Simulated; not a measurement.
The numbers below are computed, except where a source is named.
Bk VI, configuration [Rn] 5f6.

Level of theory: Dirac Kohn-Sham, PBE, spin-unpolarised, spherical densities, point nucleus; open shells fill j = l - 1/2 first (a radial shooting solver on a logarithmic mesh with Libxc functionals).

Energy parts (hartree):
total: -32224.2796
kinetic: 40872.3798
electron-nucleus: -84274.1643
Hartree: 11704.3763
exchange-correlation: -526.8714

Orbitals (lengths in bohr, moments of r in powers of bohr; r(max) is where P^2 peaks):
orbital	occ.	eigenvalue (hartree)	<1/r>	r(max)	<r>	small-component weight
1s1/2	2	-4853.620	136.2	0.007332	0.01257	1.45e-01
2s1/2	2	-926.9748	34.81	0.04463	0.05193	3.45e-02
2p1/2	2	-894.9750	34.64	0.03137	0.04175	3.46e-02
2p3/2	4	-711.1418	24.24	0.04098	0.05271	2.86e-02
3s1/2	2	-239.6644	12.56	0.1264	0.1356	1.19e-02
3p1/2	2	-225.2025	12.44	0.1167	0.1270	1.19e-02
3p3/2	4	-182.2499	9.677	0.1356	0.1467	1.01e-02
3d3/2	4	-160.0096	9.581	0.1039	0.1261	9.98e-03
3d5/2	6	-151.5839	9.058	0.1088	0.1317	9.56e-03
4s1/2	2	-64.66208	5.386	0.2806	0.2933	4.42e-03
4p1/2	2	-58.06184	5.265	0.2762	0.2909	4.31e-03
4p3/2	4	-46.56301	4.319	0.3123	0.3287	3.63e-03
4d3/2	4	-36.26493	4.144	0.2992	0.3234	3.41e-03
4d5/2	6	-34.19424	3.960	0.3094	0.3344	3.25e-03
4f5/2	6	-20.63439	3.713	0.2598	0.3189	2.91e-03
4f7/2	8	-20.07084	3.644	0.2642	0.3242	2.84e-03
5s1/2	2	-16.48895	2.428	0.5748	0.6007	1.50e-03
5p1/2	2	-13.82703	2.314	0.5884	0.6209	1.40e-03
5p3/2	4	-10.92284	1.958	0.6610	0.7000	1.15e-03
5d3/2	4	-7.04772	1.744	0.7035	0.7683	9.45e-04
5d5/2	6	-6.61096	1.673	0.7263	0.7949	8.91e-04
6s1/2	2	-4.14591	1.054	1.192	1.280	3.97e-04
6p1/2	2	-3.31040	0.9543	1.282	1.396	3.32e-04
6p3/2	4	-2.76229	0.8151	1.459	1.590	2.59e-04
5f5/2	6	-2.38143	1.223	0.8667	1.067	5.07e-04
5f7/2	0	-2.31583	1.196	0.8822	1.089	4.88e-04

The highest occupied level is 5f5/2 at -64.802 eV. For comparison, the ionisation energy in NIST's Atomic Spectra Database is 70 eV (theoretical). In exact Kohn-Sham theory the highest level is minus the ionisation energy, but local and semilocal functionals leave it too shallow, through self-interaction and a potential that decays too fast; potentials with the right tail come closer. The density falls to 0.001 e/bohr^3 at r = 3.14 bohr.

Beside tabulated values, note that spin-unpolarised runs miss the spin-polarisation part of the exchange energy of open shells.

The run behind this needed 0.2 s of wall time on one thread (processor not recorded).
